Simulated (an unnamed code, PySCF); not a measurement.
Gas-phase reaction (SMILES): C[Se]c1ccc[se]1 [2-methylselanylselenophene] + 9 [H][H] (H2) -> 5 C (CH4) + 2 [SeH2] (H2Se); energy of full hydrogenation.

Structures are relaxed separately at B3LYP-D3(BJ)/def2-TZVP in the unnamed code, one conformer each, not searched for the lowest. Cores are frozen in the correlated levels unless marked. Spin-orbit coupling is left out. Frozen are the shells of the preceding noble gas and the d and f shells that filled before the atom's block. No relativistic terms. Basis-set limits of correlation are two-point, X^-3; Hartree-Fock from the larger set. Unstable Hartree-Fock reference: C[Se]c1ccc[se]1. Thermal terms are rigid-rotor harmonic-oscillator values from B3LYP-D3(BJ) frequencies (unnamed code or PySCF) at 298.15 K and 1 atm. 1 Eh = 627.5095 kcal/mol.

```csv
species,"E, CCSD(T)/CBS(cc-pVTZ,cc-pVQZ) (unnamed code) (Eh)","E, wB97X-V/def2-TZVPD (unnamed code) (Eh)",H - E (Eh)
C[Se]c1ccc[se]1,-4994.00388,-4996.79976,0.10195
[H][H] (H2),-1.17450,-1.17238,0.01336
C (CH4),-40.45816,-40.51531,0.04840
[SeH2] (H2Se),-2401.27457,-2402.52722,0.01725
```

**Question.** Work out ΔE and ΔH at 298.15 K at the first level, then ΔH at the second.

**Answer.** 
1. ΔE = [5×(-40.45816) + 2×(-2401.27457)] - [(-4994.00388) + 9×(-1.17450)] = -0.26556 Eh = -166.6 kcal/mol at CCSD(T)/CBS(cc-pVTZ,cc-pVQZ).
2. The terms H - E add up to 0.05431 Eh, so ΔH = (-0.26556 + (0.05431))×627.5095 = -132.6 kcal/mol.
3. At wB97X-V/def2-TZVPD the same steps give ΔE = -175.6 and ΔH = -141.5 kcal/mol, a shift of -8.9 from the first level.
4. These values are not checked against measurement here, since the tables used lack a sound gas-phase enthalpy of formation for at least one species.
